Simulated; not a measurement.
InH2(nPr) (C₃H₉In), 13 atoms. Hardware: 2 threads of Intel Xeon Platinum 8488C on a shared host.

In the def2 sets In takes a core potential; there is no spin–orbit coupling. Correlated methods freeze 7 core orbitals; core or outer-core shells of In are correlated, in sets that lack core-valence functions.

Problem. How many basis functions does each of these runs have, and roughly what does it cost? PBE0-D4/def2-SVP, charge 0 singlet, energy with a search over starts; B2PLYP/def2-TZVP, charge 0 singlet, energy, from earlier orbitals; MP2/def2-TZVP, charge 0 singlet, energy, from earlier orbitals; r2SCAN-D4/def2-TZVP, charge 0 singlet, energy, from earlier orbitals; PBE-D4/def2-TZVP, charge 0 singlet, energy and forces, from earlier orbitals; PBE-D4/def2-SVP, charge 0 singlet, relaxation, 5 steps; PBE0-D4/def2-SVP, charge 0 singlet, energy, from earlier orbitals; CCSD(T)/def2-SVP, charge 0 singlet, energy, from earlier orbitals; CAM-B3LYP-D4/def2-TZVP, charge 0 singlet, energy, from earlier orbitals; BLYP-D4/def2-TZVP, charge 0 singlet, energy, from earlier orbitals; PBE0-D4/def2-TZVP, charge 0 singlet, energy, from earlier orbitals; PBE-D4/def2-SVP, charge 0 singlet, energy, from earlier orbitals.

Solution. Other jobs shared the machine, so times can vary by a factor of up to 3. A dash marks memory too small to be measured apart from the calling script's.

```tsv
run	functions	fitting or Cholesky vectors	wall time	peak host memory (GiB)
PBE-D4/def2-SVP, charge 0 singlet, energy, from earlier orbitals	113	1312	1.4 s	–
PBE0-D4/def2-SVP, charge 0 singlet, energy, from earlier orbitals	113	1363	1.5 s	–
PBE0-D4/def2-SVP, charge 0 singlet, energy with a search over starts	113	1363	2.3 s	–
PBE-D4/def2-TZVP, charge 0 singlet, energy and forces, from earlier orbitals	197	1324	2.8 s	–
BLYP-D4/def2-TZVP, charge 0 singlet, energy, from earlier orbitals	197	1324	2.8 s	–
PBE0-D4/def2-TZVP, charge 0 singlet, energy, from earlier orbitals	197	1417	3 s	–
MP2/def2-TZVP, charge 0 singlet, energy, from earlier orbitals	197	1528	3.2 s	–
CAM-B3LYP-D4/def2-TZVP, charge 0 singlet, energy, from earlier orbitals	197	1401	3.5 s	–
r2SCAN-D4/def2-TZVP, charge 0 singlet, energy, from earlier orbitals	197	1324	3.5 s	–
B2PLYP/def2-TZVP, charge 0 singlet, energy, from earlier orbitals	197	1528	5.5 s	–
PBE-D4/def2-SVP, charge 0 singlet, relaxation, 5 steps	113	1312	6 s	–
CCSD(T)/def2-SVP, charge 0 singlet, energy, from earlier orbitals	113	1248	10 s	0.66
```
